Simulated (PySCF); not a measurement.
EPR parameters of C6H13Si

Species: C₆H₁₃Si (doublet state).
Geometry (GFN2-xTB, Å), atoms numbered from 1 in this order:
```
atom  x, y, z in Å
C1    -2.414   -1.233   -0.471
C2    -1.416   -0.429    0.239
C3    -1.118    0.916   -0.436
C4     0.035    1.589    0.309
Si5    1.219    0.158    0.752
C6     2.770    0.110   -0.342
C7    -0.059   -1.189    0.315
H8    -3.064   -1.904    0.057
H9    -2.392   -1.290   -1.543
H10   -1.743   -0.243    1.268
H11   -2.011    1.543   -0.445
H12   -0.830    0.728   -1.472
H13    0.481    2.373   -0.301
H14   -0.346    2.070    1.210
H15    1.581    0.144    2.179
H16    2.518    0.156   -1.397
H17    3.421    0.950   -0.121
H18    3.340   -0.798   -0.176
H19    0.151   -1.636   -0.657
H20   -0.128   -2.005    1.031
```

The hyperfine couplings belong to this conformer and change with its torsions.

Identity: `[CH2][C@@H]1CC[Si@H](C)C1` [radical].

Theory: UKS B3LYP, pcH-1 on C H Si, non-relativistic, mean-field spin-orbit, GIAO (PySCF 2.14.0). Geometry: GFN2-xTB, one conformer, isolated molecule. Couplings are sensitive to structure, and on GFN2-xTB geometries they can be far from those on DFT ones. Stability of the SCF solution: not tested.

```json
{
  "g1, g2, g3": "2.00221, 2.00271, 2.00274",
  "g_iso": "2.00256",
  "Form of g": "close to axial: the two nearest values differ by 6 % of g3 − g1",
  "⟨S²⟩": "0.7536 (exact 0.7500)",
  "α and β electrons": "32, 31",
  "HOMO–LUMO gap, α and β orbitals": "6.43, 6.29 eV",
  "Total energy": "-525.95344 Eh",
  "Basis functions": "315"
}
```

Isotropic coupling and dipolar principal values T1 to T3, in MHz:

```csv
atom,isotope,a_iso,of which spin–orbit,T1,T2,T3,Mulliken spin population
C1,13C,91.5,-0.1,-80.3,-79.6,159.9,1.07
C2,13C,-30.2,0.0,-2.2,0.0,2.2,-0.09
C3,13C,21.3,0.0,-2.7,-2.6,5.3,0.02
C4,13C,0.6,0.0,-0.7,-0.6,1.3,0.00
Si5,29Si,-13.3,0.0,-5.1,2.4,2.7,0.02
C6,13C,2.5,0.0,-0.4,-0.3,0.7,0.00
C7,13C,74.7,0.0,-7.4,-7.1,14.5,0.06
H8,1H,-61.6,0.0,-38.9,0.0,38.9,-0.05
H9,1H,-60.5,0.0,-38.7,-0.2,38.9,-0.04
H10,1H,18.9,0.0,-5.3,-4.1,9.4,0.01
H11,1H,-2.3,0.0,-4.3,-2.3,6.6,0.00
H12,1H,-1.9,0.0,-3.2,-2.8,6.0,0.00
H13,1H,3.2,0.0,-1.0,-0.6,1.6,0.00
H14,1H,0.0,0.0,-1.1,-1.0,2.0,0.00
H15,1H,4.4,0.0,-0.8,-0.7,1.5,0.00
H16,1H,-0.2,0.0,-0.7,-0.4,1.2,0.00
H17,1H,2.1,0.0,-0.5,-0.3,0.8,0.00
H18,1H,0.0,0.0,-0.6,-0.5,1.1,0.00
H19,1H,-0.5,0.0,-6.9,-2.0,8.9,0.00
H20,1H,-4.4,0.0,-5.8,-2.5,8.3,0.00
```

Largest spin populations (Mulliken): C1 (+1.07) and C2 (-0.09). No atom but C1 exceeds +0.15. The angles at C1 add up to 359.1°, so it is planar; its axial dipolar tensor and the negative couplings of its protons fit spin in a p orbital normal to that plane.

Axes: g2 points within 10° of the C1–C2 bond.

Under fast tumbling the dipolar parts average out, and these isotropic splittings remain (the largest six): 2 × 1H (H8/H9, I = 1/2, 3 lines) with 2.18 mT, 1 × 1H (H10, I = 1/2, 2 lines) with 0.67 mT, 1 × 1H (H15, I = 1/2, 2 lines) with 0.16 mT, 1 × 1H (H20, I = 1/2, 2 lines) with 0.16 mT, 1 × 1H (H13, I = 1/2, 2 lines) with 0.11 mT and 1 × 1H (H11, I = 1/2, 2 lines) with 0.08 mT.

Nuclei that the bonding pattern makes equivalent are averaged, as if the motion that swaps them (rotation, inversion, ring flip) were fast.

The 29Si coupling of Si5 (-13.3 MHz) shows only in satellite lines or after enrichment, since that isotope makes up about 4.7 % of natural silicon.

The 13C coupling of C1 (91.5 MHz) shows only in satellite lines or after enrichment, since that isotope makes up about 1.07 % of natural carbon.

Examples of negative spin density at the nucleus (bohr⁻³): C2 (-0.0269) and H8/H9 (-0.0137).

The PySCF run behind this (20 atoms in its input) took 2.2 min of wall time on one thread of Arm Neoverse V1, with a peak memory of 1.1 GiB. The host was shared, so the time is rough.
